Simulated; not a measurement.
Species: C$_{3}$H$_{3}$N, SMILES `C#C[C]N` (charge 0, multiplicity 3).

Task: Give a relaxed geometry from PBE0-D4/def2-SVP run with an electronic-structure code.

Result: This is not unique; one that fits is the end point of this relaxation (other conformers can exist; outside a Z-matrix the atoms follow the SMILES, hydrogens last).
Bonds (Å): C1–C2 1.308, C1–H5 1.084, C2–C3 1.263, C3–N4 1.332, N4–H6 1.016, N4–H7 1.016. Angles (°): C2–C1–H5 143.9, C1–C2–C3 173.3, C2–C3–N4 176.1, C3–N4–H6 117.8, C3–N4–H7 117.8, H6–N4–H7 113.6.
